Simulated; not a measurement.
Valence configurations of neutral neptunium (all share [Rn]). Calculated with a radial shooting solver on a logarithmic mesh with Libxc functionals: scalar-relativistic Kohn-Sham, r2SCAN, spin-polarised, spherical densities, finite nucleus; open shells are filled with parallel spins first (spin-orbit coupling, left out, can overturn this in heavy ions); meta-GGA in the generalised Kohn-Sham scheme; Fermi nuclear charge, rms radius 5.7436 fm. Order these by energy: 5f4 6d1 7s1 7p1; 5f4 6d1 7s2; 5f2 6d3 7s2; 5f5 6d1 7s1; 5f5 7s2; 5f4 6d2 7s1; 5f3 6d1 7s2 7p1; 5f3 6d2 7s2; 5f4 7s2 7p1; 5f1 6d1 7s2 7p3.

Answer. From the lowest, in eV above it: 5f5 7s2 0.000; 5f5 6d1 7s1 1.186; 5f4 6d1 7s2 1.592; 5f4 6d2 7s1 2.054; 5f4 7s2 7p1 3.355; 5f4 6d1 7s1 7p1 3.489; 5f3 6d2 7s2 5.181; 5f3 6d1 7s2 7p1 7.971; 5f2 6d3 7s2 10.875; 5f1 6d1 7s2 7p3 35.665. NIST lists [Rn] 5f4 6d1 7s2 as the ground configuration; this level of theory puts 5f5 7s2 lower, by 1.592 eV. The energies are those of spherical high-spin densities, not of single terms.

Run times: 10 timed runs behind this took 0.25 to 0.3 s of wall time each (median 0.26 s), on one thread (processor not recorded).
